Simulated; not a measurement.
A geometry optimisation was started from the structure below. Al(Et)2 (intended: SMILES C[CH2][Al][CH2]C), flat 2D drawing taken as the geometry.

```xyz
15

Al     0.0004     1.3841     0.0000
C      1.5486     0.4902     0.0000
C      3.0968    -0.4036     0.0000
H      2.0984     1.4426     0.0000
H      0.9950    -0.4686     0.0000
H      4.0401    -0.9482     0.0000
H      2.5521    -1.3470     0.0000
H      3.6416     0.5401     0.0000
C     -1.5478     0.4902     0.0000
C     -3.0960    -0.4036     0.0000
H     -0.9971    -0.4636     0.0000
H     -2.0985     1.4441     0.0000
H     -4.0417    -0.9496     0.0000
H     -2.5499    -1.3494     0.0000
H     -3.6421     0.5423     0.0000
```
Charge 0, spin multiplicity 2.

Level of theory: PBE0/def2-TZVP, unrestricted as run.

After 82 energy evaluations the energy has fallen by 1088.5 kJ/mol and it ends as a complex of C2H4Al + CH3 + CH3 (closest contact H11···H15 2.8 Å). Against the intended bonding: No longer counted as bonds: C2–C3 (1.79 → 4.08 Å), C9–C10 (1.79 → 4.02 Å). The end point (C1): not converged to a minimum (two soft modes, at 29i and 25i cm⁻¹, are left).

Final geometry:
```xyz
15

Al    -0.0042     1.6405     0.1350
C      1.8262     1.6547     0.2060
C      4.4547    -1.4516    -0.1425
H      2.4199     2.5517     0.0531
H      2.4208     0.7665     0.4040
H      4.8155    -1.7456     0.8322
H      3.8087    -2.1124    -0.7017
H      4.7563    -0.5058    -0.5682
C     -1.8353     1.6313     0.0604
C     -4.4456    -1.4182    -0.0854
H     -2.4333     0.7355     0.2101
H     -2.4265     2.5213    -0.1368
H     -4.7166    -1.6844     0.9258
H     -3.7901    -2.0595    -0.6563
H     -4.8506    -0.5239    -0.5358
```

Another start of this set ends 648.4 kJ/mol lower at this level (the intended structure, SMILES C[CH2][Al][CH2]C; C1). The run left the plane of its flat start without a push: numerical noise or an electronic solution of lower symmetry broke it. <S²> is 1.83 against 0.75 for a pure state, so the energy is that of a mixture of spin states. Which piece holds the spin is not read from the run. Distances between the pieces and their soft modes are only loosely converged. Bonds are judged by distance (1.2 times the sum of covalent radii, 1.32 for bridging hydrogen, 1.5 where pieces are held stiffly; atoms across a flat four-ring of two O, N, S or halogen bridges, and doubly bridged s-block atoms, are not joined).

The first relaxation and Hessian took roughly 40 core-minutes.
